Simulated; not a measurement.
The numbers below are computed, except where a source is named.
Mc, 115 electrons, occupied as [Rn] 5f14 6d10 7s2 7p3 (a chosen configuration; the ground configuration is not known). Level of theory: Dirac Kohn-Sham, PBEsol, spin-unpolarised, spherical densities, point nucleus; open shells fill j = l - 1/2 first (a radial shooting solver on a logarithmic mesh with Libxc functionals).

Unscreened Slater integrals over Kohn-Sham orbitals (hartree). Large and small components are both included.

integral            value
F0(7p3/2,7p3/2)   0.23813
F2(7p3/2,7p3/2)   0.12437
F0(7p3/2,7p1/2)   0.27784
G2(7p3/2,7p1/2)   0.11387
F0(7p3/2,7s1/2)   0.29145
G1(7p3/2,7s1/2)   0.10438
F0(7p3/2,6d5/2)   0.30242
F2(7p3/2,6d5/2)  0.087943
G1(7p3/2,6d5/2)  0.034648
G3(7p3/2,6d5/2)  0.027789
F0(7p1/2,7p1/2)   0.35455
F0(7p1/2,7s1/2)   0.38817
G1(7p1/2,7s1/2)   0.25449
F0(7p1/2,6d5/2)   0.42093
G3(7p1/2,6d5/2)  0.095427
F0(7s1/2,7s1/2)   0.43552
F0(7s1/2,6d5/2)   0.48842
G2(7s1/2,6d5/2)   0.17697
F0(6d5/2,6d5/2)   0.58916
F2(6d5/2,6d5/2)   0.31397
F4(6d5/2,6d5/2)   0.21135

Run time: the calculation behind this took 0.35 s on one thread (processor not recorded).
